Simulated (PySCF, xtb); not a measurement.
Al2(mu-H)2(Br)4 (Al2Br4H2), SMILES [AlH]([Br])[Br].[Br][AlH][Br] (of the two monomers; the molecule is their bridged dimer), neutral, multiplicity 1.

Harmonic wavenumbers (cm⁻¹) from GFN2-xTB (xtb) at its own minimum, in rising order: 28, 28, 51, 56, 82, 102, 132, 188, 344, 427, 603, 610, 623, 760, 783, 970, 985, 1192.

Task: What does PBE0-D3(BJ)/def2-SVP in PySCF give at its own minimum? (Estimate from the structure and the level; the computed values follow.)

Result: 25, 32, 61, 81, 102, 132, 152, 195, 340, 506, 521, 523, 630, 823, 1342, 1369, 1489, 1578. Paired by order, the mean absolute difference is 127 cm⁻¹ and the zero-point energies are 11.4 and 14.2 kcal/mol.
